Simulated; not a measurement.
Results of a calculation; reference values are marked as such.
Sb3+, configuration [Kr] 4d8 5s2 6s2 (not the ground configuration). Code: a radial shooting solver on a logarithmic mesh with Libxc functionals. Model: scalar-relativistic Kohn-Sham, exchange-only r2SCAN, spin-unpolarised, spherical densities, finite nucleus; meta-GGA in the generalised Kohn-Sham scheme; Fermi nuclear charge, rms radius 4.6802 fm.

Radial electron density D(r) = 4 pi r^2 rho(r):

```
   r/bohr * D(r) (the largest magnitude, 84.8, reaches the edge; | marks zero)
 0.002063 |   *
 0.002402 |    *
 0.002796 |     *
 0.003229 |       *
 0.003759 |         *
 0.004377 |           *
 0.005054 |              *
 0.005884 |                 *
 0.006795 |                    *
 0.007911 |                        *
  0.00921 |                            *
  0.01064 |                                *
  0.01238 |                                    *
  0.01441 |                                       *
  0.01665 |                                         *
  0.01938 |                                          *
  0.02256 |                                         *
  0.02606 |                                        *
  0.03033 |                                      *
  0.03531 |                                    *
  0.04078 |                                    *
  0.04748 |                                      *
  0.05527 |                                          *
  0.06383 |                                               *
  0.07431 |                                                    *
  0.08651 |                                                      *
  0.09991 |                                                     *
   0.1163 |                                                *
   0.1343 |                                          *
   0.1564 |                                      *
    0.182 |                                      *
   0.2102 |                                         *
   0.2448 |                                            *
   0.2849 |                                           *
   0.3291 |                                     *
   0.3831 |                          *
    0.446 |                 *
    0.515 |             *
   0.5996 |             *
    0.698 |               *
   0.8061 |              *
   0.9385 |            *
    1.093 |        *
    1.262 |     *
    1.469 |   *
     1.71 | *
    1.975 |*
    2.299 |*
    2.655 *
    3.091 *
    3.598 |*
    4.156 *
    4.838 *
    5.632 *
    6.505 *
    7.572 *
    8.815 *
    10.18 *
```

D(r) has 5 maxima, at r = 0.0199, 0.0879, 0.257, 0.732, 3.63 bohr, and minima at 0.0389, 0.168, 0.553, 2.79 bohr, inside which lie 1.99, 11.16, 29.04, 46.13 electrons.

The run behind this took 0.17 s on one thread of Arm Neoverse N1. The host was shared, so the time is rough.
